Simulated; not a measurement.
Reactions of CH2ClNSe (`NC(Cl)=[Se]`).

Isolated molecules relaxed with PBE0-D4/def2-TZVP; ΔE leaves out vibrations. CBS: MP2 limit from def2 TZ/QZ plus the TZ coupled-cluster correction, frozen cores. This one scheme is used for every species, atoms too. No spin–orbit coupling; open shells (•) take unrestricted orbitals. Spin–orbit coupling would lower the free atoms: a little for C, Cl; clearly for Se. Bonds to Se are less sure, by a few kJ/mol each and by 10 to 20 or more in all where they break to atoms, as the def2 sets lack core-valence functions. Scalar relativity is left out up to krypton. One conformer a species, not always the lowest.

Problem. Order these by ΔE at CCSD(T)/CBS, lowest first. (Estimate.)
A. `NC(Cl)=[Se]` + H₂ → `ClC=[Se]` + NH₃
B. `NC(Cl)=[Se]` + H₂ → `NC=[Se]` + HCl
C. `NC(Cl)=[Se]` → C• + Cl• + 2 H• + N• + Se•
D. `NC(Cl)=[Se]` + H–F → `NC(F)=[Se]` + HCl

Solution. B (-0.77 eV), A (-0.10 eV), D (+0.06 eV), C (+20.68 eV).

Largest T1 diagnostic: 0.017, for `NC=[Se]`.

Wall-clock times of runs on species here: PBE0-D4/def2-TZVP vibrational analysis (8 runs), 0.15 to 86 s each. They ran on 2 threads of various AMD EPYC and Arm Neoverse processors (where recorded). Some shared hosts; development build.
